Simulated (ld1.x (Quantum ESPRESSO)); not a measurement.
**Pseudopotential generation for promethium (Pm): PAW, LDA (PZ), fully relativistic.**

* Element: promethium (Pm)
* Generator: ld1.x (Quantum ESPRESSO) 7.5
* Type: PAW
* Functional: LDA (PZ)
* Relativity: fully relativistic
* Frozen core: [Kr] 4d10
* Valence charge: 15
* Reference configuration: 4f5 5s2 5p6 5d0 6s2 6p0
* Partial waves: 5s (bound): rcut 2.25, rcutus 2.35 bohr; 6s (bound): rcut 2.25, rcutus 2.35 bohr; 5p (bound): rcut 2.20, rcutus 2.50 bohr; 6p (bound, empty): rcut 2.20, rcutus 2.50 bohr; 5d (bound, empty): rcut 3.20, rcutus 3.50 bohr; 5d channel at 0.3 Ry: rcut 3.20, rcutus 3.50 bohr; 4f (bound): rcut 0.85, rcutus 0.90 bohr; 4f channel at 0.3 Ry: rcut 0.85, rcutus 0.90 bohr
* Local potential: all-electron potential smoothed inside 0.90 bohr (lloc = -1)
* Core correction: Bessel-smoothed model core inside 0.90 bohr
* Augmentation charge: BESSEL, radius 0.75 bohr

Open shells are filled in proportion to 2j + 1 (rel_dist='average').

All-electron outer shells of the reference configuration (LDA (PZ), scalar-relativistic, ld1.x):

```tsv
shell	level (eV)	outermost node (bohr)	outermost maximum (bohr)
4p	-236.17	0.31	0.58
4d	-122.64	0.29	0.60
5s	-41.98	0.70	1.29
5p	-22.75	0.75	1.46
6s	-3.68	1.73	3.68
4f	-2.34	–	0.64
5d	-1.95	0.86	2.23
6p	-1.27	2.09	5.02
```

Task: Is a potential produced?

Result: No. ld1.x (Quantum ESPRESSO) 7.5 stopped with "new_paw_hamiltonian: negative rho": the spherical valence density built from the smooth waves and the augmentation charge turned negative at some radius.

Run time: the run behind this lasted 0.22 s of wall time on one thread (processor not recorded).
